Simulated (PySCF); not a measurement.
PySCF input for B2(mu-H)2(Me)4 (C4H14B2), SMILES CBC.CBC (of the two monomers; the molecule is their bridged dimer), neutral, multiplicity 1, TDA-M06-2X/def2-SVPD. The structure is a stationary point at B3LYP-D3(BJ)/def2-SVP. The isomer is the one that the SMILES or the coordinates give; other isomers of the formula were not compared.

```python
import numpy as np
from pyscf import gto, scf, dft, tdscf

mol = gto.M(
    atom='''
    B     0.00000000    0.00000000    0.91740628
    B    -0.00000000   -0.00000000   -0.91740628
    H    -0.97697397    0.00000000   -0.00000000
    C     0.00000000    1.37131030    1.72138447
    H     0.88176706    1.41860260    2.38383206
    H    -0.00000000    2.27711710    1.09847495
    H    -0.88176707    1.41860260    2.38383206
    C    -0.00000000   -1.37131029    1.72138449
    H     0.88176707   -1.41860258    2.38383207
    H    -0.88176707   -1.41860258    2.38383206
    H     0.00000001   -2.27711709    1.09847497
    H     0.97697397   -0.00000000    0.00000000
    C     0.00000000    1.37131029   -1.72138449
    H     0.88176707    1.41860258   -2.38383206
    H    -0.88176707    1.41860258   -2.38383207
    H    -0.00000001    2.27711709   -1.09847497
    C    -0.00000000   -1.37131030   -1.72138447
    H     0.88176707   -1.41860260   -2.38383206
    H     0.00000000   -2.27711710   -1.09847495
    H    -0.88176706   -1.41860260   -2.38383206
    ''',
    basis='def2-SVPD',
    charge=0,
    spin=0,
    symmetry=True,
    max_memory=1600,
    verbose=4,
)
mf = dft.RKS(mol, xc='m06-2x').density_fit(auxbasis='def2-universal-jkfit')
mf.grids.level = 4
mf.conv_tol = 1e-9
mf.max_cycle = 100
mf.kernel()
mf.grids = dft.Grids(mol).set(level=2).build(with_non0tab=True)  # coarser grid for the response kernel
td = tdscf.TDA(mf)
td.singlet = True
td.nstates = 6
td.conv_tol = 1e-4
td.kernel(x0=td.get_init_guess(mf, 11))
td.analyze()
tt = tdscf.TDA(mf)
tt.singlet = False
tt.nstates = 2
tt.conv_tol = 1e-4
tt.kernel(x0=tt.get_init_guess(mf, 7))
tt.analyze(verbose=3)
```

Program output:

```
PySCF version 2.14.0

[INPUT] verbose = 4
[INPUT] num. atoms = 20
[INPUT] num. electrons = 48
[INPUT] charge = 0
[INPUT] spin (= nelec alpha-beta = 2S) = 0
[INPUT] symmetry True subgroup None
[INPUT] Mole.unit = angstrom
[INPUT] Symbol           X                Y                Z      unit          X                Y                Z       unit  Magmom
[INPUT]  1 B      0.000000000000   0.000000000000   0.917406280000 AA    0.000000000000   0.000000000000   1.733646614156 Bohr   0.0
[INPUT]  2 B      0.000000000000   0.000000000000  -0.917406280000 AA    0.000000000000   0.000000000000  -1.733646614156 Bohr   0.0
[INPUT]  3 H     -0.976973970000   0.000000000000   0.000000000000 AA   -1.846213234129   0.000000000000   0.000000000000 Bohr   0.0
[INPUT]  4 C      0.000000000000   1.371310300000   1.721384470000 AA    0.000000000000   2.591400898795   3.252945203380 Bohr   0.0
[INPUT]  5 H      0.881767060000   1.418602600000   2.383832060000 AA    1.666298249063   2.680770393596   4.504789720358 Bohr   0.0
[INPUT]  6 H      0.000000000000   2.277117100000   1.098474950000 AA    0.000000000000   4.303127672564   2.075816810195 Bohr   0.0
[INPUT]  7 H     -0.881767070000   1.418602600000   2.383832060000 AA   -1.666298267960   2.680770393596   4.504789720358 Bohr   0.0
[INPUT]  8 C      0.000000000000  -1.371310290000   1.721384490000 AA    0.000000000000  -2.591400879898   3.252945241174 Bohr   0.0
[INPUT]  9 H      0.881767070000  -1.418602580000   2.383832070000 AA    1.666298267960  -2.680770355801   4.504789739255 Bohr   0.0
[INPUT] 10 H     -0.881767070000  -1.418602580000   2.383832060000 AA   -1.666298267960  -2.680770355801   4.504789720358 Bohr   0.0
[INPUT] 11 H      0.000000010000  -2.277117090000   1.098474970000 AA    0.000000018897  -4.303127653667   2.075816847990 Bohr   0.0
[INPUT] 12 H      0.976973970000   0.000000000000   0.000000000000 AA    1.846213234129   0.000000000000   0.000000000000 Bohr   0.0
[INPUT] 13 C      0.000000000000   1.371310290000  -1.721384490000 AA    0.000000000000   2.591400879898  -3.252945241174 Bohr   0.0
[INPUT] 14 H      0.881767070000   1.418602580000  -2.383832060000 AA    1.666298267960   2.680770355801  -4.504789720358 Bohr   0.0
[INPUT] 15 H     -0.881767070000   1.418602580000  -2.383832070000 AA   -1.666298267960   2.680770355801  -4.504789739255 Bohr   0.0
[INPUT] 16 H     -0.000000010000   2.277117090000  -1.098474970000 AA   -0.000000018897   4.303127653667  -2.075816847990 Bohr   0.0
[INPUT] 17 C      0.000000000000  -1.371310300000  -1.721384470000 AA    0.000000000000  -2.591400898795  -3.252945203380 Bohr   0.0
[INPUT] 18 H      0.881767070000  -1.418602600000  -2.383832060000 AA    1.666298267960  -2.680770393596  -4.504789720358 Bohr   0.0
[INPUT] 19 H      0.000000000000  -2.277117100000  -1.098474950000 AA    0.000000000000  -4.303127672564  -2.075816810195 Bohr   0.0
[INPUT] 20 H     -0.881767060000  -1.418602600000  -2.383832060000 AA   -1.666298249063  -2.680770393596  -4.504789720358 Bohr   0.0

nuclear repulsion = 223.65693329143
point group symmetry = D2h
symmetry origin: [0.00000000e+00 0.00000000e+00 7.40148683e-17]
symmetry axis x: [1.00000000e+00 1.00096330e-09 6.63302737e-11]
symmetry axis y: [ 1.0009633e-09 -1.0000000e+00 -6.1296457e-10]
symmetry axis z: [-6.63302731e-11 -6.12964577e-10  1.00000000e+00]
num. orbitals of irrep Ag = 42
num. orbitals of irrep B1g = 20
num. orbitals of irrep B2g = 22
num. orbitals of irrep B3g = 32
num. orbitals of irrep Au = 18
num. orbitals of irrep B1u = 40
num. orbitals of irrep B2u = 34
num. orbitals of irrep B3u = 24
number of shells = 104
number of NR pGTOs = 320
number of NR cGTOs = 232
basis = def2-SVPD
ecp = {}


[settings echo left out]
init E= -210.767859849401
HOMO (B3g) = -0.357933220390019  LUMO (B2g) = -0.0375103481023124  gap/eV = 8.71915
cycle= 1 E= -210.261570733202  delta_E= 0.506  |g|= 0.414  |ddm|= 27.2
HOMO (B3g) = -0.309742004913419  LUMO (Ag) = 0.0188183551995018  gap/eV = 8.94058
cycle= 2 E= -210.286087579618  delta_E= -0.0245  |g|= 0.31  |ddm|= 3.89
HOMO (B3g) = -0.363202800556846  LUMO (Ag) = 0.0116687865465082  gap/eV = 10.20078
cycle= 3 E= -210.311305714305  delta_E= -0.0252  |g|= 0.0304  |ddm|= 1.11
HOMO (B3g) = -0.359821633934139  LUMO (Ag) = 0.012713402730899  gap/eV = 10.13719
cycle= 4 E= -210.311606686522  delta_E= -0.000301  |g|= 0.00232  |ddm|= 0.484
HOMO (B3g) = -0.359514183290603  LUMO (Ag) = 0.0127744228139153  gap/eV = 10.13049
cycle= 5 E= -210.311608894735  delta_E= -2.21e-06  |g|= 0.00107  |ddm|= 0.0344
HOMO (B3g) = -0.359692980012619  LUMO (Ag) = 0.0127212064378908  gap/eV = 10.13391
cycle= 6 E= -210.311609231651  delta_E= -3.37e-07  |g|= 0.000226  |ddm|= 0.0127
HOMO (B3g) = -0.359661998723143  LUMO (Ag) = 0.0127369260179502  gap/eV = 10.13349
cycle= 7 E= -210.311609250159  delta_E= -1.85e-08  |g|= 4.09e-05  |ddm|= 0.00239
HOMO (B3g) = -0.359667806429846  LUMO (Ag) = 0.012736393389583  gap/eV = 10.13363
cycle= 8 E= -210.311609250755  delta_E= -5.96e-10  |g|= 9.62e-06  |ddm|= 0.000713
HOMO (B3g) = -0.359668113757967  LUMO (Ag) = 0.0127361685940812  gap/eV = 10.13364
Extra cycle  E= -210.311609250782  delta_E= -2.69e-11  |g|= 4.76e-06  |ddm|= 8.47e-05
converged SCF energy = -210.311609250782
tot grids = 142456


******** <class 'pyscf.tdscf.rks.TDA'> for <class 'pyscf.df.df_jk.DFSymAdaptedRKS'> ********
nstates = 6 singlet
deg_eia_thresh = 1.000e-03
wfnsym = None
conv_tol = 0.0001
eigh lindep = 1e-12
eigh level_shift = 0
eigh max_cycle = 100


Excitation energies (eV)
[7.31047969 7.72180714 7.74137196 8.23408117 8.28599118 8.43217076]

** Singlet excitation energies and oscillator strengths **
Excited State   1:  B1g      7.31048 eV    169.60 nm  f=0.0000
      24 -> 27       -0.69734
Excited State   2:  B3g      7.72181 eV    160.56 nm  f=0.0000
      22 -> 26        0.10438
      24 -> 25       -0.68614
Excited State   3:  B2g      7.74137 eV    160.16 nm  f=0.0000
      23 -> 27       -0.69423
Excited State   4:   Au      8.23408 eV    150.57 nm  f=0.0000
      22 -> 27       -0.69299
Excited State   5:   Ag      8.28599 eV    149.63 nm  f=0.0000
      23 -> 25       -0.69113
Excited State   6:  B2u      8.43217 eV    147.04 nm  f=0.0634
      22 -> 25       -0.51031
      24 -> 26        0.46760

** Transition electric dipole moments (AU) **
state          X           Y           Z        Dip. S.      Osc.
  1        -0.0000      0.0000     -0.0000      0.0000      0.0000
  2         0.0000     -0.0000      0.0000      0.0000      0.0000
  3        -0.0000      0.0000     -0.0000      0.0000      0.0000
  4         0.0000     -0.0000      0.0000      0.0000      0.0000
  5         0.0000      0.0000     -0.0000      0.0000      0.0000
  6         0.0000     -0.5539     -0.0000      0.3068      0.0634

** Transition velocity dipole moments (imaginary part, AU) **
state          X           Y           Z        Dip. S.      Osc.
  1        -0.0000      0.0000     -0.0000      0.0000      0.0000
  2         0.0000     -0.0000      0.0000      0.0000      0.0000
  3         0.0000      0.0000     -0.0000      0.0000      0.0000
  4         0.0000     -0.0000      0.0000      0.0000      0.0000
  5        -0.0000      0.0000     -0.0000      0.0000      0.0000
  6         0.0000     -0.1904     -0.0000      0.0362      0.0780

** Transition magnetic dipole moments (imaginary part, AU) **
state          X           Y           Z
  1        -0.0000     -0.0000     -1.2992
  2        -0.9334     -0.0000     -0.0000
  3        -0.0000      1.5383     -0.0000
  4        -0.0000      0.0000     -0.0000
  5        -0.0000     -0.0000     -0.0000
  6        -0.0000     -0.0000     -0.0000


******** <class 'pyscf.tdscf.rks.TDA'> for <class 'pyscf.df.df_jk.DFSymAdaptedRKS'> ********
nstates = 2 triplet
deg_eia_thresh = 1.000e-03
wfnsym = None
conv_tol = 0.0001
eigh lindep = 1e-12
eigh level_shift = 0
eigh max_cycle = 100


Excitation energies (eV)
[7.10157197 7.44211967]

** Triplet excitation energies and oscillator strengths **
Excited State   1:  B1g      7.10157 eV    174.59 nm  f=0.0000
Excited State   2:  B2g      7.44212 eV    166.60 nm  f=0.0000
```

Self-consistency was reached.
